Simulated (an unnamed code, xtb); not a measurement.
## Relative energy of two isomers of C6H12O

Structure a: `C[C@@H]1CCCOC1`, a singlet. Structure b: `CCCC(=O)CC`, a singlet. Both are isolated molecules in the gas phase, relaxed with r2SCAN-D4/def2-SVP, each in the lowest conformer that the search found.

Quicker runs give these differences E(b) − E(a): GFN2-xTB +0.505 eV; HF/STO-3G +1.081 eV (at GFN2-xTB geometries); r2SCAN-D4/def2-SVP//GFN2-xTB −0.247 eV.

Q: Estimate which is lower in electronic energy at CCSD(T)/def2-SVP + ΔMP2/def2-TZVPP, and by roughly how much.

A: The CCSD(T)/def2-SVP + ΔMP2/def2-TZVPP calculation puts structure b lower, by 0.246 eV.

How the difference moves with the method:

```json
{"level": "GFN2-xTB", "geometry": "GFN2-xTB", "E(b) − E(a) (eV)": "+0.505", "departure from the last row (eV)": "+0.751", "job, with rough time for the two": "optimisation"}
{"level": "HF/STO-3G", "geometry": "GFN2-xTB", "E(b) − E(a) (eV)": "+1.081", "departure from the last row (eV)": "+1.327", "job, with rough time for the two": "single point, 0.38 s"}
{"level": "r2SCAN-D4/def2-SVP//GFN2-xTB", "geometry": "GFN2-xTB", "E(b) − E(a) (eV)": "−0.247", "departure from the last row (eV)": "−0.001", "job, with rough time for the two": "single point, 2.2 s"}
{"level": "r2SCAN-D4/def2-SVP", "geometry": "r2SCAN-D4/def2-SVP", "E(b) − E(a) (eV)": "−0.278", "departure from the last row (eV)": "−0.032", "job, with rough time for the two": "optimisation, 18 s"}
{"level": "HF/def2-SVP", "geometry": "r2SCAN-D4/def2-SVP", "E(b) − E(a) (eV)": "−0.436", "departure from the last row (eV)": "−0.190", "job, with rough time for the two": "part of the CCSD(T) run"}
{"level": "MP2/def2-SVP", "geometry": "r2SCAN-D4/def2-SVP", "E(b) − E(a) (eV)": "−0.330", "departure from the last row (eV)": "−0.084", "job, with rough time for the two": "part of the CCSD(T) run"}
{"level": "CCSD(T)/def2-SVP", "geometry": "r2SCAN-D4/def2-SVP", "E(b) − E(a) (eV)": "−0.340", "departure from the last row (eV)": "−0.094", "job, with rough time for the two": "single point"}
{"level": "CCSD(T)/def2-SVP + ΔMP2/def2-TZVPP", "geometry": "r2SCAN-D4/def2-SVP", "E(b) − E(a) (eV)": "−0.246", "departure from the last row (eV)": "", "job, with rough time for the two": "single point, 42 s"}
```

As drawn, b has 1 C=O in place of 2 C–O. Structure a has a 6-membered ring, b no ring.

GFN2-xTB, HF/STO-3G put the two in the other order. The largest departure from CCSD(T)/def2-SVP + ΔMP2/def2-TZVPP is that of HF/STO-3G, 1.327 eV. The last row adds to CCSD(T) the change of the MP2 difference between the two basis sets, here +0.094 eV.

With thermal terms from frequencies at re-optimised GFN2-xTB minima (ideal gas, soft modes damped towards free rotors, one conformer each, 298.15 K, 1 atm): the zero-point term adds −0.108 eV; ΔH is −0.293 and ΔG −0.448 eV.

The correlated steps freeze 7 core orbitals. Mirror images aren't counted in ΔG. Run with the unnamed code, xtb 6.7.1; the last row on 4 threads of Intel(R) Xeon(R) 6975P-C (Granite Rapids) on a shared host.

Wall times with 19 atoms in the input: unnamed code (10 runs), 0.16 to 14 s each. They ran on 4 threads of Intel Xeon 6975P-C (Granite Rapids). The machines were shared, and the unnamed code was a development build.
